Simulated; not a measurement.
No67+, configuration [Ar] 3d10 4s2 4p5.

All-electron calculation, scalar-relativistic Kohn-Sham, LB94 model potential, spin-polarised, spherical densities, finite nucleus; open shells are filled with parallel spins first (spin-orbit coupling, left out, can overturn this in heavy ions); Fermi nuclear charge, rms radius 5.9 fm (estimated from 0.836 A^(1/3) + 0.57 fm). Program: a radial shooting solver on a logarithmic mesh with Libxc functionals.

Energy parts (eV):
part                   energy
kinetic            1121315.54
electron-nucleus  -2136353.69
Hartree             139554.80
(The LB94 potential has no energy functional, so no total or exchange-correlation energy is given.)

Orbitals (lengths in bohr, moments of r in powers of bohr):
| orbital | occ. | eigenvalue (eV) | <r^4> |
|---|---|---|---|
| 1s up | 1 | -154706.8 | 1.099e-07 |
| 1s down | 1 | -154706.7 | 1.099e-07 |
| 2s up | 1 | -33619.66 | 0.00001412 |
| 2s down | 1 | -33618.51 | 0.00001412 |
| 2p up | 3 | -27643.03 | 0.00001448 |
| 2p down | 3 | -27641.55 | 0.00001448 |
| 3s up | 1 | -11762.97 | 0.0004699 |
| 3s down | 1 | -11762.10 | 0.0004702 |
| 3p up | 3 | -10122.48 | 0.0005957 |
| 3p down | 3 | -10121.87 | 0.0005960 |
| 3d up | 5 | -8966.785 | 0.0004512 |
| 3d down | 5 | -8966.238 | 0.0004515 |
| 4s up | 1 | -5692.964 | 0.006615 |
| 4s down | 1 | -5691.230 | 0.006601 |
| 4p up | 3 | -5086.615 | 0.008606 |
| 4p down | 2 | -5084.097 | 0.008591 |

The highest occupied level is 4p down at -5084.1 eV. The density falls to 0.001 e/bohr^3 at r = 0.70 bohr. For comparison, the ionisation energy in NIST's Atomic Spectra Database is 4930 eV (theoretical). In exact Kohn-Sham theory the highest level is minus the ionisation energy, but local and semilocal functionals leave it too shallow, through self-interaction and a potential that decays too fast; potentials with the right tail come closer.

Run time: the calculation behind this needed 0.16 s of wall time on one thread (processor not recorded).
